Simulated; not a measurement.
Ligand exchange: NaBr + SiH3(OH) → NaOH + SiH3Br

Species: NaBr, singlet; SiH3(OH) (silanol), singlet; NaOH `[OH][Na]`, singlet; SiH3Br `[SiH3]Br`, singlet. The partners trade Br for OH: Na–Br and Si–OH bonds give way to Na–OH and Si–Br.

Shapes, held fixed at every level: PBE0-D4/def2-TZVP. Programs: an electronic-structure code. The zero-point and thermal change to 298 K, harmonic and unscaled (PBE0-D4/def2-TZVP), is -4.2 kJ/mol.

```json
{"level": "r2SCAN-D4/def2-TZVPP", "kind": "meta-GGA", "ΔH(298 K) (kJ/mol)": "+165.5", "less CCSD(T)/def2-TZVPP": "-1.3", "core time (sum over the molecules)": "17 s"}
{"level": "PBE0-D4/def2-TZVPP", "kind": "global hybrid", "ΔH(298 K) (kJ/mol)": "+164.7", "less CCSD(T)/def2-TZVPP": "-2.1", "core time (sum over the molecules)": "9.4 s"}
{"level": "wB97M-V/def2-TZVPP", "kind": "range-separated hybrid", "ΔH(298 K) (kJ/mol)": "+167.1", "less CCSD(T)/def2-TZVPP": "+0.3", "core time (sum over the molecules)": "34 s"}
{"level": "MP2/def2-SVP", "kind": "perturbation theory", "ΔH(298 K) (kJ/mol)": "+170.7", "less CCSD(T)/def2-TZVPP": "+3.9", "core time (sum over the molecules)": "–"}
{"level": "MP2/def2-TZVPP", "kind": "perturbation theory", "ΔH(298 K) (kJ/mol)": "+161.9", "less CCSD(T)/def2-TZVPP": "-4.9", "core time (sum over the molecules)": "–"}
{"level": "CCSD(T)/def2-SVP", "kind": "coupled cluster or CI", "ΔH(298 K) (kJ/mol)": "+169.8", "less CCSD(T)/def2-TZVPP": "+3.0", "core time (sum over the molecules)": "5.6 s"}
{"level": "CCSD(T)/def2-TZVPP", "kind": "coupled cluster or CI", "ΔH(298 K) (kJ/mol)": "+166.8", "less CCSD(T)/def2-TZVPP": "0.0", "core time (sum over the molecules)": "46 s"}
```

The highest level, CCSD(T)/def2-TZVPP, gives ΔH(298 K) = +166.8 kJ/mol; the levels span +161.9 to +170.7. The column of differences is taken from that level and isn't an error. No measured value is set beside it here. Relativity is left out for Br. Outer-core shells of Br, Na are correlated in most correlated rows, in sets that cover them unevenly. Core time is wall time times threads, on shared x86 and Arm servers, and rough.

Wall time of the runs with 2 to 6 atoms in the input: CCSD(T)/def2-SVP single point (4 runs), 0.31 to 0.66 s each; PBE0-D4/def2-TZVPP single point (4 runs), 0.55 to 1 s each; r2SCAN-D4/def2-TZVPP single point (4 runs), 0.96 to 2 s each; wB97M-V/def2-TZVPP single point (4 runs), 2 to 3.9 s each; CCSD(T)/def2-TZVPP single point (4 runs), 1.1 to 6.5 s each; PBE0-D4/def2-TZVP vibrational analysis (4 runs), 5.5 to 22 s each. They ran on 2 to 4 threads of AMD EPYC 7R13 or Arm Neoverse V1 (where recorded). The times give a sense of scale, and aren't a controlled comparison. Some hosts were shared with other jobs. The program was a development build.
